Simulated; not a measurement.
Polarisability of neutral uranium, [Rn] 5f3 6d1 7s2, at imaginary frequency. All-electron calculation, scalar-relativistic Kohn-Sham, exchange-only LDA, spin-unpolarised, spherical densities, finite nucleus; Fermi nuclear charge, rms radius 5.8571 fm. Program: a radial shooting solver on a logarithmic mesh with Libxc functionals. Response by self-consistent Sternheimer equations with the Hartree and adiabatic exchange-only LDA kernel, the relativistic mass of each level held fixed and spin-orbit coupling left out.

| w (hartree) | alpha1(iw) (bohr^3) |
|---|---|
| 0.00266 | 172.2 |
| 0.0143 | 167.0 |
| 0.0360 | 149.1 |
| 0.0697 | 122.0 |
| 0.118 | 89.56 |
| 0.186 | 59.53 |
| 0.280 | 37.61 |
| 0.413 | 23.59 |
| 0.605 | 14.92 |
| 0.892 | 9.348 |
| 1.35 | 5.581 |
| 2.12 | 3.037 |
| 3.59 | 1.432 |
| 6.94 | 0.5219 |
| 17.5 | 0.1157 |

Static values: alpha1 = 172.4 bohr^3 (25.55 angstrom^3; uncoupled 381.7). Recommended static value: 129 bohr^3 (Schwerdtfeger and Nagle, 2023 table).

Beside tabulated values, note that spin-unpolarised runs miss the spin-polarisation part of the exchange energy of open shells.

The run behind this took 1.6 s of wall time on one thread (processor not recorded).
